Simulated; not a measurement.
Born–Oppenheimer molecular dynamics of C2H5NO2Si (11 atoms, charge 0, multiplicity 1). It starts from a relaxed structure.

The calculation used an electronic-structure code, RKS revPBE-D4/STO-3G.

- ensemble: NVT, Langevin thermostat
- time step: 0.5 fs
- steps asked: 600
- set temperature: 700 K
- friction: 0.05 /fs
- seed: 796532

First frame:

```xyz
11
Properties=species:S:1:pos:R:3
N 2.097 -2.063 -0.072
C 1.014 -1.325 0.095
O -0.037 -1.113 -0.881
C -0.689 -0.215 0.161
Si -0.891 1.621 -0.364
O 0.435 -0.488 1.149
H 2.632 -1.975 0.865
H -1.651 -0.680 0.525
H -1.357 2.372 0.794
H 0.394 2.128 -0.822
H -1.881 1.682 -1.431
```

**Question.** How far do the bonds stretch over the last three quarters of this one trajectory? (Pairs bonded in most of those frames.)

**Answer.** 
```csv
bond,mean (Å),spread (Å),shortest,longest
N1–C2,1.329,0.042,1.25,1.45
N1–H7,1.091,0.042,1.00,1.19
C2–O3,1.459,0.035,1.37,1.53
C2–O6,1.467,0.047,1.36,1.56
O3–C4,1.524,0.039,1.42,1.62
C4–Si5,1.927,0.049,1.86,2.05
C4–O6,1.526,0.048,1.42,1.62
C4–H8,1.137,0.047,1.04,1.25
Si5–H9,1.466,0.057,1.33,1.63
Si5–H10,1.466,0.043,1.34,1.66
Si5–H11,1.467,0.040,1.39,1.56
```

Mean temperature of the second half: 786 K. The mean temperature of the second half is 12 % above the set value. A run of 0.3 ps of so small a system gives no equilibrium averages. Limits of this set-up: minimal basis.

The run took 19 min on 1 thread of Arm Neoverse V1, with other jobs on the host, peak memory 0.086 GiB.
